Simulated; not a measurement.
**Nudged elastic band run: Mo4Se9**

input.yaml

```yaml
crystal:
  lattice:
    - [6.64, 0.0, 0.0]
    - [-3.32, 5.750409, 0.0]
    - [0.0, 0.0, 16.15]
  atoms:
    - { symbol: Mo, position: [-0.0252218, -0.00311381, 0.1577674] }
    - { symbol: Se, position: [0.31568318, 0.16735039, 0.25376848] }
    - { symbol: Se, position: [0.31583326, 0.16719825, 0.05952637] }
    - { symbol: Mo, position: [-0.01771451, 0.5005873, 0.15936729] }
    - { symbol: Se, position: [0.31726927, 0.66805978, 0.26045627] }
    - { symbol: Se, position: [0.31308766, 0.66609048, 0.05677264] }
    - { symbol: Mo, position: [0.48630287, -0.00321868, 0.15785449] }
    - { symbol: Se, position: [0.81506192, 0.16557489, 0.260453] }
    - { symbol: Se, position: [0.81699484, 0.16986871, 0.05676468] }
    - { symbol: Mo, position: [0.48608, 0.50835429, 0.15778655] }
    - { symbol: Se, position: [0.81478358, 0.66828906, 0.26038297] }
    - { symbol: Se, position: [0.81697178, 0.66604923, 0.05679437] }
    - { symbol: Se, position: [0.31619775, 0.1671206, 0.39085008] }
basis:
  ecutwfc: 420.0
kpoints:
  mp_grid: { grid: [2, 2, 1] }
hamiltonian:
  xc: lda
scf:
  occupations: { method: gaussian, width: 0.05 }
  lower_state_search: "off"
neb:
  images: 5
  f_tol: 0.05
  initial_path: idpp
  max_iterations: 80
  spring: 10.0
  final_atoms:
    - { symbol: Mo, position: [-0.01771452, 0.00058727, 0.15936729] }
    - { symbol: Se, position: [0.31726926, 0.16805975, 0.26045627] }
    - { symbol: Se, position: [0.31308765, 0.16609045, 0.05677264] }
    - { symbol: Mo, position: [-0.02522181, 0.49688616, 0.1577674] }
    - { symbol: Se, position: [0.31568317, 0.66735036, 0.25376848] }
    - { symbol: Se, position: [0.31583325, 0.66719822, 0.05952637] }
    - { symbol: Mo, position: [0.48607999, 0.00835426, 0.15778655] }
    - { symbol: Se, position: [0.81478357, 0.16828903, 0.26038297] }
    - { symbol: Se, position: [0.81697177, 0.1660492, 0.05679437] }
    - { symbol: Mo, position: [0.48630286, 0.49678129, 0.15785449] }
    - { symbol: Se, position: [0.81506191, 0.66557486, 0.260453] }
    - { symbol: Se, position: [0.81699483, 0.66986868, 0.05676468] }
    - { symbol: Se, position: [0.31619774, 0.66712057, 0.39085008] }
  order_check: true
```

Command:

```bash
$ dft run input.yaml --threads 2 --pin off --max-ram 5120MiB --backend cpu --events-out ev --progress --plain --runs-dir out
```

Output, in part (warnings, iteration lines):

```
NEB end point (image 0): max|allowed force component| = 1.123e-2 eV/Å (the criterion of neb.relax_end_points is 1.000e-2)
NEB iter   1: max|band force component| = 2.265e0 eV/Å  barrier→ = 1.4780 eV  barrier← = 1.4780 eV  Δτ_max = 0.2000 Å  (94 SCF iters)
NEB iter   2: max|band force component| = 1.390e0 eV/Å  barrier→ = 1.1959 eV  barrier← = 1.1959 eV  Δτ_max = 0.2000 Å  (64 SCF iters)
NEB iter   3: max|band force component| = 5.876e-1 eV/Å  barrier→ = 0.9632 eV  barrier← = 0.9632 eV  Δτ_max = 0.2000 Å  (56 SCF iters)
NEB iter   4: max|band force component| = 2.677e-1 eV/Å  barrier→ = 0.8836 eV  barrier← = 0.8836 eV  CI = image 3  Δτ_max = 0.1241 Å  (49 SCF iters)
NEB iter   5: max|band force component| = 1.068e-1 eV/Å  barrier→ = 0.8683 eV  barrier← = 0.8683 eV  CI = image 3  Δτ_max = 0.0246 Å  (52 SCF iters)
NEB iter   6: max|band force component| = 4.158e-2 eV/Å  barrier→ = 0.8667 eV  barrier← = 0.8667 eV  CI = image 3  Δτ_max = 0.0000 Å  (385 SCF iters)
```

The forces met the threshold. By the program's own check the climbing image is a first-order saddle point (lowest curvatures found: -4.32 and 1.08 eV/Å²). Limits of this set-up: coarse k mesh, slab without dipole correction.

Final band (atoms are numbered from 1 in the order of the input):

| image | path coordinate (Å) | energy (eV) | Se2–Se13 (Å) | Se5–Se13 (Å) |
| --- | --- | --- | --- | --- |
| 0 | 0.00 | 0.00 | 2.21 | 3.93 |
| 1 | 0.55 | 0.07 | 2.23 | 3.46 |
| 2 | 1.10 | 0.36 | 2.29 | 3.00 |
| 3 | 1.65 | 0.87 | 2.58 | 2.58 |
| 4 | 2.19 | 0.37 | 3.00 | 2.29 |
| 5 | 2.74 | 0.07 | 3.45 | 2.23 |
| 6 | 3.29 | 0.00 | 3.93 | 2.21 |

Run time: 5.6 min on 2 threads of Intel(R) Xeon(R) 6975P-C (Granite Rapids) (shared host), peak memory 2 GiB.
